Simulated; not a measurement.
Reactions of H2MgS2, SMILES `[SH][Mg][SH]`.

Gas-phase electronic energies from the program, PBE0-D4/def2-TZVP geometries. CCSD(T)/CBS is the MP2 limit (def2-TZVPP, def2-QZVPP) plus CCSD(T) − MP2 in def2-TZVPP, frozen cores. This one scheme is used for every species. DFT in def2-TZVPP. Elements past krypton have def2 core potentials. For Br, Ge, Hf, Mg, Sn outer-core shells are correlated without core-valence functions, which leaves a few kJ/mol of doubt a bond. Scalar relativity is left out up to krypton. One conformer a species, not always the lowest.

```csv
reaction,ωB97M-V (kJ/mol),CCSD(T)/CBS(def2) (kJ/mol)
`[SH][Mg][SH]` + `C=C[SiH](C)O[SiH3]` → `[SiH3][O][Mg][SH]` + `C=C[SiH](C)S`,33,27
`[SH][Mg][SH]` + `CN(C)[Si]Br` → `C[N](C)[Mg][SH]` + `S[Si]Br`,109,106
`[SH][Mg][SH]` + `F[CH2][SnH3]` → `[MgH][SH]` + `F[CH2][SnH2][SH]`,66,68
`[SH][Mg][SH]` + `O[SiH](F)[SiH2]F` → `[OH][Mg][SH]` + `F[SiH2][SiH](F)S`,52,50
`[SH][Mg][SH]` + `C[O][Ge][NH2]` → `C[O][Mg][SH]` + `[NH2][Ge][SH]`,4,0
`[SH][Mg][SH]` + `[SiH3]O[SiH2]S` → `[SiH3][O][Mg][SH]` + `S[SiH2]S`,40,33
`[SH][Mg][SH]` + `C[O][GeH2][OH]` → `C[O][Mg][SH]` + `[OH][GeH2][SH]`,-3,-5
`[SH][Mg][SH]` + `[CH3][Al]([NH2])[SH]` → `[NH2][Mg][SH]` + `[CH3][Al]([SH])[SH]`,51,50
`[SH][Mg][SH]` + `C[N](C)[Ge][F]` → `C[N](C)[Mg][SH]` + `[F][Ge][SH]`,79,80
`[SH][Mg][SH]` + `[F][Hf]([Cl])([Cl])[Cl]` → `[F][Mg][SH]` + `[SH][Hf]([Cl])([Cl])[Cl]`,46,37
```

Largest T1 diagnostic: 0.015, for `[F][Ge][SH]`.

Wall times of runs on species here: PBE0-D4/def2-TZVP vibrational analysis (27 runs), 8 s to 7.6 min each. They ran on 2 to 4 threads of various AMD EPYC, Arm Neoverse and Intel Xeon processors (where recorded), plus one NVIDIA H100 GPU for one of the runs. Some shared hosts and GPUs; development build.
